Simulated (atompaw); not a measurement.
## Scattering properties, PAW (atompaw) potential for Co (Z = 27)

```
Element                 : Co (Z = 27)
Generator               : atompaw 4.2.0.5
Type                    : PAW
Functional              : PBE
Relativity              : scalar-relativistic
Frozen core             : [Ne]
Valence charge          : 17
Reference configuration : 3s2 3p6 3d7 4s2 4p0
Partial waves           : 3s (bound): rc 1.25 bohr; 4s (bound): rc 1.45 bohr; 3p (bound): rc 1.15 bohr; 4p (bound, empty): rc 1.45 bohr; 3d (bound): rc 1.40 bohr; 3d channel at 0.45 Ry: rc 1.45 bohr
Local potential         : bessel scheme, radius 1.45 bohr
Core correction         : smooth core density matched at 1.35 bohr
Augmentation charge     : sinc compensation charge, radius 1.40 bohr; PAW radius 1.45 bohr; waves and projectors: custom polynom2 7 10 vanderbiltortho
```

The phase is arctan(r·u′/u) with u = r·R(r), unwrapped; energies in Ry, scanned from -10 to 5 Ry. A pole is an energy at which the radial function vanishes at the test radius. The pseudo phase is shifted by a multiple of π to meet the all-electron one at the reference energy, and phase errors are pseudo minus all-electron; the curves can meet again beyond the range given. Levels narrower than the energy grid can be missing from the lists of poles.

| channel | radius (bohr) | reference energy (Ry) | poles, all-electron | poles, pseudo | unbroken range about the reference energy with phases within 0.05 rad | phase error 1 Ry above the reference energy (rad) |
| --- | --- | --- | --- | --- | --- | --- |
| s | 1.45 | -0.40 | -6.90 | -6.90 | the whole range | -0.000 |
| p | 1.45 | -0.09 | -3.98 | -3.98 | below 3.7 | +0.001 |
| d | 1.45 | -0.60 | 0.70 | 0.70 | below 4.7 | -0.000 |

Phases in the s channel:

| E (Ry) | all-electron | pseudo |
| --- | --- | --- |
| -10.00 | 1.232 | 1.232 |
| -9.52 | 1.186 | 1.186 |
| -9.04 | 1.103 | 1.103 |
| -8.56 | 0.904 | 0.904 |
| -8.08 | 0.076 | 0.077 |
| -7.60 | -1.203 | -1.203 |
| -7.12 | -1.510 | -1.510 |
| -6.64 | -1.620 | -1.620 |
| -6.16 | -1.679 | -1.679 |
| -5.68 | -1.717 | -1.717 |
| -5.20 | -1.747 | -1.747 |
| -4.72 | -1.771 | -1.772 |
| -4.24 | -1.794 | -1.794 |
| -3.76 | -1.815 | -1.815 |
| -3.28 | -1.837 | -1.837 |
| -2.80 | -1.859 | -1.859 |
| -2.32 | -1.883 | -1.883 |
| -1.84 | -1.909 | -1.909 |
| -1.36 | -1.939 | -1.939 |
| -0.88 | -1.973 | -1.973 |
| -0.40 | -2.014 | -2.014 |
| 0.08 | -2.063 | -2.063 |
| 0.56 | -2.124 | -2.124 |
| 1.04 | -2.202 | -2.202 |
| 1.52 | -2.304 | -2.304 |
| 2.00 | -2.441 | -2.442 |
| 2.48 | -2.626 | -2.628 |
| 2.96 | -2.871 | -2.875 |
| 3.44 | -3.168 | -3.175 |
| 3.92 | -3.477 | -3.486 |
| 4.40 | -3.747 | -3.757 |
| 4.88 | -3.955 | -3.965 |

Timing: the atompaw run behind this took 6.8 s of wall time on one thread (processor not recorded).
